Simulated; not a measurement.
Q: Species: Po II. Configuration: [Hg] 6p2 7s1 (not the ground configuration). Method: Dirac Kohn-Sham, PBE, spin-unpolarised, spherical densities, finite nucleus; open shells fill j = l - 1/2 first; Fermi nuclear charge, rms radius 5.5628 fm; computed with a radial shooting solver on a logarithmic mesh with Libxc functionals. Some entries of the table are withheld. Estimate them.

orbital  occ.  eigenvalue (hartree)  <r> (bohr)
1s1/2       2             -3419.391     0.01554
2s1/2       2             -616.9633     0.06468
2p1/2       2             -593.3668         (1)
2p3/2       4             -503.1067         (2)
3s1/2       2             -150.0351      0.1681
3p1/2       2             -139.2883      0.1587
3p3/2       4             -119.0099      0.1754
3d3/2       4             -101.3447      0.1521
3d5/2       6             -97.06192      0.1571
4s1/2       2             -35.20973      0.3700
4p1/2       2                   (3)      0.3704
4p3/2       4                   (4)      0.4052
4d3/2       4             -17.79849      0.4079
4d5/2       6             -16.85963      0.4189
4f5/2       6                   (5)         (6)
5s1/2       2              -6.70862      0.8103
4f7/2       8                   (7)         (8)
5p1/2       2              -5.04959      0.8595
5p3/2       4              -4.05289      0.9470
5d3/2       4              -1.71085       1.150
5d5/2       6              -1.58402       1.189
6s1/2       2                   (9)       1.994
6p1/2       2              -0.63680       2.353
6p3/2       0              -0.52571       2.644
7s1/2       1              -0.23995       5.068

A: 
(1) 2p1/2 <r> (bohr): 0.05291
(2) 2p3/2 <r> (bohr): 0.06208
(3) 4p1/2 eigenvalue (hartree): -30.50146
(4) 4p3/2 eigenvalue (hartree): -25.47080
(5) 4f5/2 eigenvalue (hartree): -6.88228
(6) 4f5/2 <r> (bohr): 0.4261
(7) 4f7/2 eigenvalue (hartree): -6.66260
(8) 4f7/2 <r> (bohr): 0.4321
(9) 6s1/2 eigenvalue (hartree): -1.00867

Time and hardware: the run behind this took 0.17 s of wall time on one thread of Arm Neoverse V2. The host was shared, so the time is rough.
